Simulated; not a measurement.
The gradient vanishes at this geometry of [MoH5]+.

```xyz
6

Mo    -0.3548     0.0000     0.0000
H      0.7000     0.0000     1.2754
H      0.7000     0.0000    -1.2754
H      1.2697     0.0000     0.0000
H     -1.1575     1.4600     0.0000
H     -1.1575    -1.4600     0.0000
```
Charge +1, spin multiplicity 1.

Problem. Is this stationary point a minimum or a saddle point for Hartree-Fock/def2-TZVP with def2 ECPs, restricted as run? Give the evidence from the Hessian.

Solution. First-order saddle, 1012i cm⁻¹. Vibrational wavenumbers (cm⁻¹): 1012i, 162, 358, 422, 604, 1073, 1178, 2089, 2119, 2124, 2135, 2226. The lowest imaginary mode moves mainly H4, H2, H3. Stepping along it and relaxing lowers the energy by 16.0 kcal/mol: it rearranges (formed H2–H4), and the centre is five-coordinate with largest angles of 120° and 120°, with a short H···H contact of 0.78 Å; an H2 unit (H2–H4 0.78 Å) sits side-on at Mo1, and the point group is then Cs (first-order saddle, 654i cm⁻¹). Further pushes lead 29.2 kcal/mol lower still, to a minimum (formed H–H, H–H, centre five-coordinate with largest angles of 120° and 115°, with a short H···H contact of 0.77 Å (bonds: 2 H–H, 5 H–Mo); two H2 units (H–H 0.77 Å) sit side-on at Mo; Cs).
